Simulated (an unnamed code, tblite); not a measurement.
Forces on RhCl tetraazaporphyrin (C16H8ClN8Rh) at its PBE-D4/def2-SVP geometry. Charge 0, multiplicity 1.

In the def2 sets Rh takes a core potential; there is no spin–orbit coupling. The xTB rows come from tblite. Single mean-field runs in def2-TZVP are fitted with def2-universal-jkfit. The restricted singlet is unstable towards broken spin symmetry in Hartree–Fock (as tested in another run); at PBE-D4/def2-TZVP, PBE0-D4/def2-TZVP this wasn't settled.

GFN2-xTB (tblite), largest force 0.82 eV/Å:

```xyz
34
positions Å, forces eV/Å
C    -3.874   -0.920    1.435    0.139    0.056    0.281
C    -3.273   -0.585    2.619   -0.141   -0.102   -0.269
C    -1.883   -0.250    2.322    0.180    0.025   -0.161
N    -0.993    0.139    3.231    0.243   -0.092   -0.723
C     0.276    0.433    2.955   -0.055   -0.051   -0.229
C     1.260    0.850    3.950    0.282    0.030   -0.144
C     2.438    1.074    3.288   -0.266   -0.072    0.164
C     2.202    0.799    1.874   -0.150   -0.066   -0.177
N     3.123    0.922    0.921   -0.693   -0.272   -0.201
C     2.903    0.660   -0.365   -0.228   -0.051    0.066
C     3.912    0.782   -1.415   -0.128   -0.096   -0.277
C     3.310    0.447   -2.599    0.151    0.061    0.274
C     1.920    0.112   -2.301   -0.179   -0.025    0.161
N     1.022   -0.247   -3.216   -0.215   -0.005    0.739
C    -0.241   -0.561   -2.936    0.055    0.048    0.230
C    -1.229   -0.965   -3.933   -0.270   -0.076    0.149
C    -2.407   -1.190   -3.271    0.278    0.029   -0.157
C    -2.167   -0.928   -1.855    0.151    0.067    0.177
N    -3.093   -1.031   -0.905    0.720    0.172    0.215
C    -2.866   -0.798    0.386    0.226    0.052   -0.065
N    -1.673   -0.416    0.967   -0.428    0.092    0.188
N    -0.842   -0.575   -1.694   -0.239    0.057   -0.406
N     1.724    0.230   -0.940    0.337    0.235   -0.239
N     0.892    0.392    1.721    0.151    0.270    0.361
H    -4.906   -1.234    1.245    0.742    0.244    0.166
H    -3.696   -0.560    3.629    0.277   -0.014   -0.747
H     1.036    0.942    5.018    0.188   -0.045   -0.774
H     3.408    1.393    3.687   -0.720   -0.218   -0.265
H     4.947    1.085   -1.224   -0.751   -0.212   -0.170
H     3.736    0.411   -3.608   -0.285    0.046    0.743
H    -1.003   -1.059   -5.001   -0.197    0.070    0.768
H    -3.376   -1.511   -3.669    0.714    0.246    0.259
Rh    0.002   -0.006    0.001   -0.103    0.381   -0.052
Cl   -0.589    2.166   -0.316    0.213   -0.785    0.115
```

PBE-D4/def2-TZVP (unnamed code), largest force 0.37 eV/Å:

```
C 0.026 0.025 0.108
C -0.073 -0.032 -0.084
C -0.037 -0.044 -0.132
N 0.001 -0.006 0.008
C 0.117 0.003 -0.086
C 0.106 0.024 -0.031
C -0.086 -0.011 0.078
C -0.128 -0.041 0.051
N 0.007 -0.007 0.002
C -0.081 -0.051 -0.110
C -0.027 -0.021 -0.111
C 0.070 0.035 0.083
C 0.046 0.018 0.136
N 0.004 -0.007 -0.004
C -0.111 -0.031 0.090
C -0.106 -0.024 0.030
C 0.086 0.013 -0.076
C 0.137 0.017 -0.047
N -0.002 -0.009 0.000
C 0.086 0.025 0.116
N -0.143 -0.028 0.077
N -0.071 -0.042 -0.143
N 0.143 0.023 -0.081
N 0.074 0.036 0.145
H 0.301 0.099 0.073
H 0.108 -0.007 -0.305
H 0.081 -0.017 -0.313
H -0.294 -0.090 -0.104
H -0.305 -0.088 -0.074
H -0.110 0.020 0.304
H -0.085 0.025 0.310
H 0.293 0.099 0.101
Rh -0.097 0.358 -0.048
Cl 0.072 -0.264 0.040
```

PBE0-D4/def2-TZVP (unnamed code), largest force 0.78 eV/Å:

```
C 0.262 0.123 0.347
C -0.130 -0.098 -0.423
C 0.184 -0.046 -0.503
N 0.167 -0.065 -0.494
C 0.150 -0.060 -0.512
C 0.349 0.051 -0.282
C -0.419 -0.092 0.150
C -0.480 -0.176 -0.159
N -0.473 -0.189 -0.137
C -0.495 -0.173 -0.125
C -0.262 -0.120 -0.349
C 0.128 0.099 0.422
C -0.171 0.006 0.510
N -0.146 -0.006 0.506
C -0.140 0.013 0.519
C -0.347 -0.055 0.281
C 0.419 0.091 -0.148
C 0.494 0.135 0.165
N 0.493 0.115 0.147
C 0.503 0.134 0.132
N -0.687 -0.058 0.362
N -0.358 -0.120 -0.681
N 0.648 0.192 -0.386
N 0.322 0.256 0.662
H 0.545 0.181 0.130
H 0.198 -0.011 -0.553
H 0.145 -0.031 -0.569
H -0.534 -0.161 -0.190
H -0.553 -0.157 -0.132
H -0.203 0.037 0.550
H -0.153 0.049 0.564
H 0.529 0.181 0.184
Rh -0.159 0.587 -0.082
Cl 0.173 -0.636 0.094
```

Wall times with 34 atoms in the input: PBE-D4/def2-TZVP single point in the unnamed code, 18 s on one NVIDIA H100 GPU, with 2 threads; PBE0-D4/def2-TZVP single point in the unnamed code, 20 s on one NVIDIA H100 GPU, with 2 threads. They ran on 2 threads of AMD EPYC 7R13, plus one NVIDIA H100 GPU. Each time covers all that its run computed. The hosts and some GPUs were shared, so the times are rough. The unnamed code was a development build.
